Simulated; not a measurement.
The numbers below are computed, except where a source is named.
Lr III, 101 electrons, occupied as [Rn] 5f14 7s0.5 7p0.5 (fractional occupations, a model configuration). Level of theory: scalar-relativistic Kohn-Sham, PBE, spin-polarised, spherical densities, point nucleus; open shells are filled with parallel spins first (spin-orbit coupling, left out, can overturn this in heavy ions) (a radial shooting solver on a logarithmic mesh with Libxc functionals).

Unscreened Slater integrals over Kohn-Sham orbitals (eV). They are taken over the spin-up orbitals.

| integral | value |
|---|---|
| F0(7p,7p) | 6.1987 |
| F2(7p,7p) | 3.4380 |
| F0(7p,7s) | 6.9305 |
| G1(7p,7s) | 3.7469 |
| F0(7p,5f) | 8.0109 |
| F2(7p,5f) | 1.2770 |
| G2(7p,5f) | 0.34258 |
| G4(7p,5f) | 0.30444 |
| F0(7p,6p) | 7.7525 |
| F2(7p,6p) | 1.9251 |
| G0(7p,6p) | 0.35303 |
| G2(7p,6p) | 0.49040 |
| F0(7s,7s) | 8.2468 |
| F0(7s,5f) | 10.421 |
| G3(7s,5f) | 0.56502 |
| F0(7s,6p) | 9.9772 |
| G1(7s,6p) | 1.1944 |
| F0(5f,5f) | 25.163 |
| F2(5f,5f) | 12.452 |
| F4(5f,5f) | 8.1371 |
| F6(5f,5f) | 5.9802 |
| F0(5f,6p) | 18.895 |
| F2(5f,6p) | 7.9594 |
| G2(5f,6p) | 4.8431 |
| G4(5f,6p) | 3.6122 |
| F0(6p,6p) | 16.398 |
| F2(6p,6p) | 8.9568 |

Derived for the open shells (J is the average intra-shell exchange parameter used in DFT+U). 7p: J = F2/5 = 0.6876 eV.

Run time: the run behind this took 0.53 s (wall time) on one thread (processor not recorded).
